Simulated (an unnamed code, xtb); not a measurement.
One start, two levels: H6NSi3, drawn as [NH][SiH2][SiH]=[SiH2].

```xyz
10

Si    -0.7213     0.5378     0.0076
Si     0.6345    -1.1753     0.4689
N     -0.3100    -2.5030     1.2072
Si     0.0310     2.2173    -0.8413
H     -2.1555     0.4465     0.3184
H      1.6763    -0.7329     1.4073
H      1.2620    -1.6496    -0.7735
H     -1.0254    -2.7912     0.5029
H     -0.8577     3.3481    -1.1474
H      1.4661     2.3022    -1.1500
```
Charge 0, spin multiplicity 2.

With GFN2-xTB (xtb 6.7.1) the first stationary point (minimum) lies 41.3 kcal/mol below the start; the intended bonds are there; point group C1.

What does B3LYP (VWN5)-D3(BJ)/def2-TZVP, unrestricted in the unnamed code give from the same start?

A different structure: the first stationary point (minimum) lies 44.6 kcal/mol below the start; it rearranges (formed Si1–N3), SMILES [SiH2][Si@H]1N[SiH2]1; point group C1.
Bonds (Å): Si1–Si2 2.263, Si1–N3 1.740, Si1–Si4 2.311, Si1–H5 1.487, Si2–N3 1.729, Si2–H6 1.483, Si2–H7 1.482, N3–H8 1.006, Si4–H9 1.488, Si4–H10 1.486; angles (°): Si2–Si1–N3 49.0, Si2–Si1–Si4 124.9, Si2–Si1–H5 122.5, N3–Si1–Si4 116.4, N3–Si1–H5 116.5, Si4–Si1–H5 111.1, Si1–Si2–N3 49.5, Si1–Si2–H6 124.8, Si1–Si2–H7 123.9, N3–Si2–H6 117.2, N3–Si2–H7 117.3, H6–Si2–H7 109.5, Si1–N3–Si2 81.5, Si1–N3–H8 138.7 (the first ones only). GFN2-xTB: This xTB method has no spin polarisation; the multiplicity only sets the occupations.
B3LYP (VWN5)-D3(BJ): Another start of this set ends 24.6 kcal/mol lower at this level (N1[SiH2][SiH][SiH2]1; Cs).
B3LYP (VWN5)-D3(BJ): <S²> = 0.76. Bonds are judged by distance (1.2 times the sum of covalent radii, 1.32 for bridging hydrogen, 1.5 where pieces are held stiffly; atoms across a flat four-ring of two O, N, S or halogen bridges, and doubly bridged s-block atoms, are not joined).
